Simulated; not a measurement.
Q: These are the eigenvalues of the occupied orbitals of an atom or ion with whole-number occupations (eV). Method: Dirac Kohn-Sham, PBE, spin-unpolarised, spherical densities, finite nucleus; Fermi nuclear charge, rms radius of each element as measured or else 0.836 A^(1/3) + 0.57 fm; computed with a radial shooting solver on a logarithmic mesh with Libxc functionals.

orbital  eigenvalue
1s1/2     -169273.8
2s1/2     -33659.62
2p1/2     -32719.52
2p3/2     -24329.02
3s1/2     -8913.129
3p1/2     -8461.013
3p3/2     -6453.868
3d3/2     -5744.863
3d5/2     -5382.554
4s1/2     -2491.202
4p1/2     -2273.899
4p3/2     -1712.856
4d3/2     -1372.973
4d5/2     -1278.100
4f5/2     -830.8207
4f7/2     -803.4743
5s1/2     -630.0117
5p1/2     -535.8037
5p3/2     -381.6532
5d3/2     -244.1660
5d5/2     -221.8285
6s1/2     -122.7420
6p1/2      -91.4263
5f5/2      -64.2385
6p3/2      -63.0371
5f7/2      -60.1258
6d3/2      -28.2746
7s1/2      -26.6896
7d3/2       -8.7762

Which element is it, and in what charge state? The configuration may be excited. Open shells, if any, fill j = l - 1/2 first.

A: Z = 107, bohrium, charge +2: Bh2+ in [Hg] 5f14 6p5 6d4 7s1 7d1. The list shows which subshells hold electrons but not how many an open one holds; the 1s level, -6220.7 hartree, gives Z - s = 111.5 by -(Z - s)^2/2, which with screening and relativity narrows Z to a few neighbours, and the depths of the outer levels then fix element, charge and occupations together.

Timing: the run behind this took 0.33 s (wall time) on one thread of Arm Neoverse N1. The host was shared with other jobs.
